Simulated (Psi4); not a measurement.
diethyl ether (C4H10O), singlet, geometry from GFN2-xTB. Base run: SVWN/STO-3G (Psi4 1.11).

Geometry (Å):
```xyz
15

C      2.3110     0.4295    -0.1013
C      0.8068     0.6528    -0.1133
O      0.1801    -0.5177     0.3660
C     -1.2007    -0.3968     0.6094
C     -2.0544    -0.3005    -0.6547
H      2.6457     0.2146     0.9097
H      2.5609    -0.4175    -0.7339
H      2.8221     1.3151    -0.4686
H      0.5418     1.5068     0.5312
H      0.4727     0.8814    -1.1361
H     -1.3940     0.4758     1.2540
H     -1.4635    -1.3033     1.1614
H     -3.1057    -0.3614    -0.3871
H     -1.8123    -1.1201    -1.3266
H     -1.8842     0.6401    -1.1731
```
Charge 0, spin multiplicity 1.
All else is at Psi4's defaults (density fitting).
Base energy -229.46932 Eh.

The base run was repeated with changes; each row names its change, and settings that it needs were set with it.

| change | ΔE vs base (µEh) | SCF cycles | grid points | basis functions |
|---|---|---|---|---|
| base | 0.0 | 7 | 317450 | 35 |
| guess = sap | 0.0 | 9 | 317450 | 35 |
| scf_type = mem_df | 0.0 | 7 | 317450 | 35 |
| guess = core | 0.0 | 14 | 317450 | 35 |
| dft_nuclear_scheme = becke | 11.7 | 7 | 315227 | 35 |
| cholesky_tolerance = 1e-3 (with scf_type cd) | -2353 | 7 | 317450 | 35 |
| d_convergence = 1e-10 | 0.0 | 13 | 317450 | 35 |
| level_shift = 1.0 | 0.0 | 7 | 317450 | 35 |
| scf_type = disk_df | 0.0 | 7 | 317450 | 35 |
| damping_percentage = 20 | -0.6 | 18 | 317450 | 35 |
| guess = huckel | 0.0 | 11 | 317450 | 35 |
| cholesky_tolerance = 1e-6 (with scf_type cd) | 1692 | 7 | 317450 | 35 |
| dft_spherical_points = 974 | -4.1 | 7 | 1021608 | 35 |
